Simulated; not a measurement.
Values are calculated unless marked as measured or tabulated.
The hassium ion Hs7+, configuration [Rn] 5f14 6d1 (the NIST ground configuration).

Level of theory: Dirac Kohn-Sham, PBEsol, spin-unpolarised, spherical densities, finite nucleus; open shells are shared between the two j in proportion to 2j + 1; Fermi nuclear charge, rms radius 5.97 fm (estimated from 0.836 A^(1/3) + 0.57 fm) (a radial shooting solver on a logarithmic mesh with Libxc functionals).

Energy parts (hartree):
part                        energy
total                  -42841.0114
kinetic                 58810.2666
electron-nucleus      -116156.9311
Hartree                 15145.6096
exchange-correlation     -639.9564

Orbitals (lengths in bohr, moments of r in powers of bohr; <r^-3> diverges for s and p1/2; r(max) is where P^2 peaks; r(90%) holds 90 % of the orbital's charge):
| orbital | occ. | eigenvalue (hartree) | <r^2> | r(90%) | <r^-3> | r(max) |
|---|---|---|---|---|---|---|
| 1s1/2 | 2 | -6376.379 | 0.0001602 | 0.0199 | - | 0.005813 |
| 2s1/2 | 2 | -1275.274 | 0.002290 | 0.0695 | - | 0.03716 |
| 2p1/2 | 2 | -1240.518 | 0.001498 | 0.0590 | - | 0.02482 |
| 2p3/2 | 4 | -916.1181 | 0.002647 | 0.0759 | 64330 | 0.03612 |
| 3s1/2 | 2 | -340.2868 | 0.01504 | 0.169 | - | 0.1064 |
| 3p1/2 | 2 | -323.4662 | 0.01320 | 0.161 | - | 0.09711 |
| 3p3/2 | 4 | -245.7011 | 0.01917 | 0.193 | 17170 | 0.1191 |
| 3d3/2 | 4 | -219.2633 | 0.01409 | 0.171 | 3104 | 0.09031 |
| 3d5/2 | 6 | -205.3633 | 0.01562 | 0.179 | 2133 | 0.09580 |
| 4s1/2 | 2 | -97.25903 | 0.06784 | 0.351 | - | 0.2356 |
| 4p1/2 | 2 | -89.13824 | 0.06609 | 0.349 | - | 0.2300 |
| 4p3/2 | 4 | -67.31359 | 0.09058 | 0.407 | 4941 | 0.2706 |
| 4d3/2 | 4 | -54.60701 | 0.08660 | 0.405 | 867.7 | 0.2567 |
| 4d5/2 | 6 | -50.94667 | 0.09371 | 0.420 | 575.6 | 0.2674 |
| 4f5/2 | 6 | -34.22546 | 0.08150 | 0.405 | 154.5 | 0.2198 |
| 4f7/2 | 8 | -33.16555 | 0.08466 | 0.412 | 140.9 | 0.2244 |
| 5s1/2 | 2 | -26.53566 | 0.2667 | 0.687 | - | 0.4720 |
| 5p1/2 | 2 | -22.98884 | 0.2787 | 0.707 | - | 0.4777 |
| 5p3/2 | 4 | -16.92559 | 0.3807 | 0.825 | 1364 | 0.5556 |
| 5d3/2 | 4 | -11.74750 | 0.4389 | 0.899 | 212.7 | 0.5783 |
| 5d5/2 | 6 | -10.87185 | 0.4768 | 0.937 | 137.9 | 0.6012 |
| 6s1/2 | 2 | -7.03174 | 1.150 | 1.43 | - | 0.9533 |
| 6p1/2 | 2 | -5.81560 | 1.324 | 1.54 | - | 1.008 |
| 5f5/2 | 6 | -4.88891 | 0.7168 | 1.19 | 25.46 | 0.6636 |
| 5f7/2 | 8 | -4.72092 | 0.7514 | 1.22 | 22.74 | 0.6771 |
| 6p3/2 | 4 | -4.60703 | 1.861 | 1.83 | 262.9 | 1.195 |
| 6d3/2 | 0.4 | -3.13175 | 2.724 | 2.24 | 30.95 | 1.408 |
| 6d5/2 | 0.6 | -3.00513 | 2.945 | 2.32 | 20.09 | 1.469 |

The highest occupied level is 6d5/2 at -81.774 eV. Summed over all electrons, <r^2> = 35.80 bohr^2, which gives a Langevin (diamagnetic) susceptibility term of -28.4 x 10^-6 cm^3/mol.

Cost: the run behind this took 0.19 s of wall time on one thread (processor not recorded).
